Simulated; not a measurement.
Values are calculated unless marked as measured or tabulated.
All-electron atom: He in 1s1 2p1 (not the ground configuration). Code: a radial shooting solver on a logarithmic mesh with Libxc functionals. Model: Dirac Kohn-Sham, AM05, spin-unpolarised, spherical densities, finite nucleus; open shells are shared between the two j in proportion to 2j + 1; Gaussian nuclear charge, rms radius 1.6755 fm.

X-ray form factor f0, the Fourier transform of the density (f0(0) = 2):

sin(theta)/lambda (1/angstrom)  f0 (electrons)
0.05                                     1.576
0.1                                      1.088
0.15                                     0.887
0.2                                      0.785
0.25                                     0.696
0.3                                      0.608
0.4                                      0.447
0.5                                      0.321
0.6                                      0.229
0.8                                      0.118
1                                        0.064
1.25                                     0.032
1.5                                      0.018
2                                        0.006

Timing: the run behind this took 0.05 s of wall time on one thread (processor not recorded).
